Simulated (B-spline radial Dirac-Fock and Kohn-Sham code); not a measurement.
## Core and valence levels of Ac²⁴⁺

System: the Ac²⁴⁺ ion in the configuration [Kr] 4d10 4f14 5s2 5p3; nuclear rms radius 5.6697 fm (A = 227).

The computed values come from an atomic code on a B-spline grid: ΔSCF Dirac-Fock with Breit, self-energy and vacuum polarisation, finite nucleus, configuration average. Correlation energy is missing from these numbers. Energies are counted from the vacuum level. Subshells whose hole state is unreliable or did not converge are left out.

All terms are in eV, carry their sign (relaxation lowers the binding energy) and add up to the binding energy; ⟨r⟩ is the mean radius of the orbital in the initial state.

```
  subshell  −ε (Koopmans)  relaxation    Breit      QED  binding energy  ⟨r⟩ (bohr)
    K (1s)       108123.4      -88.26  -427.67  -227.61        107379.9       0.014
   L1 (2s)        20609.1      -48.21   -52.27   -36.87         20471.8       0.059
L2 (2p1/2)        19845.6      -54.01   -86.33    -2.34         19702.9       0.048
L3 (2p3/2)        16590.0      -48.34   -47.37    -4.63         16489.7       0.058
   M1 (3s)         5654.4      -22.80   -10.40    -8.70          5612.5       0.154
M2 (3p1/2)         5309.3      -24.64   -17.47    -0.80          5266.4       0.145
M3 (3p3/2)         4556.2      -21.42    -9.00    -1.23          4524.6       0.163
M4 (3d3/2)         4008.6      -24.75    -7.83     0.61          3976.6       0.141
M5 (3d5/2)         3854.3      -23.80    -5.22     0.22          3825.5       0.146
   N1 (4s)         1870.6       -5.94    -2.56    -2.30          1859.8       0.336
N3 (4p3/2)         1517.3       -4.88    -2.00    -0.29          1510.1       0.368
N4 (4d3/2)         1267.2       -5.13    -1.49     0.17          1260.7       0.366
N5 (4d5/2)         1229.9       -4.76    -0.87     0.08          1224.4       0.376
N6 (4f5/2)          902.9       -5.40    -0.23     0.15           897.5       0.364
N7 (4f7/2)          893.5       -5.20     0.04     0.12           888.5       0.369
   O1 (5s)          800.0       -0.61    -0.76    -0.65           798.0       0.670
 O2,3 (5p)          701.2       -0.49    -0.77    -0.06           699.9       0.742
```

For the deepest level, K (1s), the Breit terms make up -0.398 % of the binding energy, QED -0.212 % and orbital relaxation -0.082 %.

Spin-orbit splittings: 2p 3213.2 eV, 3p 741.8 eV, 3d 151.1 eV, 4d 36.34 eV, 4f 8.96 eV.

Going to the tabulated ground configuration of the next ion removes an electron from O2,3 (5p), computed at 699.9 eV. NIST lists 710 ± 40 eV as the ionisation energy of this species (theoretical), +10.10 eV from the computed value, within the stated uncertainty.
